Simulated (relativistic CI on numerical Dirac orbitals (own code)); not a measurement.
# Slater and spin-orbit integrals, Lr³⁵⁺

Computed by Dirac-Coulomb-Breit CI, separate exchange-only KLI orbitals for each configuration, QED by a radiative potential, unscaled Slater integrals (own radial code, finite nucleus).

Slater integrals F^k, G^k are unscaled and averaged over j, outside the closed core [Kr] 4d10 4f14; ζ comes from projecting the Hamiltonian with its Breit term on Σ l·s of the shell.

- 5s²5p⁵5d: ζ(5p) = 778880, F^2(5p,5d) = 179030, G^1(5p,5d) = 221260, G^3(5p,5d) = 141740, ζ(5d) = 80597 cm⁻¹; <r>(5p) = 0.5509, <r^2>(5p) = 0.3402, <r>(5d) = 0.5955, <r^2>(5d) = 0.3988 (bohr units).
- 5s²5p⁵5f: ζ(5p) = 780010, F^2(5p,5f) = 169690, G^2(5p,5f) = 157510, G^4(5p,5f) = 110540, ζ(5f) = 14425 cm⁻¹; <r>(5p) = 0.5508, <r^2>(5p) = 0.3402, <r>(5f) = 0.6277, <r^2>(5f) = 0.4468 (bohr units).
- 5s5p⁶5d: G^2(5s,5d) = 163680, ζ(5d) = 80527 cm⁻¹; <r>(5s) = 0.5049, <r^2>(5s) = 0.2845, <r>(5d) = 0.5953, <r^2>(5d) = 0.3986 (bohr units).

Averages of the first 10 configurations, taken without configuration mixing, which lowers the lowest level and can move excited configurations by several eV; other configurations of the list can lie among them:

| Configuration | Parity | States | Average energy above the lowest level (eV) |
| --- | --- | --- | --- |
| 5s²5p⁶ | even | 1 | 0.1 |
| 5s²5p⁵5d | odd | 60 | 201.9 |
| 5s²5p⁵5f | even | 84 | 391.7 |
| 5s5p⁶5d | even | 20 | 399.1 |
| 5s²5p⁵5g | odd | 108 | 559.9 |
| 5s5p⁶5f | odd | 28 | 589.4 |
| 5s²5p⁵6s | odd | 12 | 440.0 |
| 5s5p⁶5g | even | 36 | 757.6 |
| 5p⁶5d² | even | 45 | 802.1 |
| 5p⁵5d³ | odd | 720 | 1002.1 |

The calculation behind this took 1.6 s (wall time) on one thread of Arm Neoverse V1. The host was shared, so the time is rough.
